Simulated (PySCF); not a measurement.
C7H7O (SMILES [CH2]c1ccc(O)cc1), doublet, geometry from GFN2-xTB.

PySCF was given this input:
```python
from pyscf import gto, scf, dft

mol = gto.M(
    atom='''
C    -2.81833807    0.03397709    0.26148815
C    -1.44794666    0.01348822    0.13373045
C    -0.73747723   -1.19644166   -0.11732029
C     0.62360438   -1.21406958   -0.24379064
C     1.36015996   -0.02882335   -0.12811178
O     2.71076913   -0.09396390   -0.26095173
C     0.69322948    1.17480608    0.11800935
C    -0.67015173    1.20070481    0.24596333
H    -3.34723011    0.95028899    0.45078219
H    -3.39927232   -0.86602155    0.17561694
H    -1.30033477   -2.11331226   -0.20743510
H     1.15912017   -2.13115614   -0.43380630
H     3.09387677    0.78606077   -0.16017153
H     1.26685654    2.08935354    0.20678696
H    -1.17765005    2.13464818    0.43602923
''',
    basis='sto-3g',
    spin=1,
    verbose=3,
)

mf = dft.UKS(mol)
mf.xc = 'mn15'
mf.kernel()
```

Question: Estimate the total energy that MN15/STO-3G in PySCF returns for this input.

Answer: -339.7984 Eh

Question: Estimate the nuclear repulsion energy that MN15/STO-3G returns for this input.

Answer: 334.5119 Eh

Question: Estimate the number of basis functions that MN15/STO-3G returns for this input.

Answer: 47

Question: Estimate the HOMO energy that MN15/STO-3G returns for this input.

Answer: -3.10 eV

Question: What is the computed dipole moment (MN15/STO-3G)?

Answer: 1.57 D

Question: What Mulliken (on the basis functions themselves) charges in atom order does MN15/STO-3G give?

Answer: C1 -0.14, C2 -0.02, C3 -0.07, C4 -0.09, C5 0.10, O6 -0.24, C7 -0.11, C8 -0.07, H9 0.06, H10 0.06, H11 0.07, H12 0.08, H13 0.23, H14 0.06, H15 0.07

These values belong to the state on which the SCF converged, which isn't shown to be the lowest.
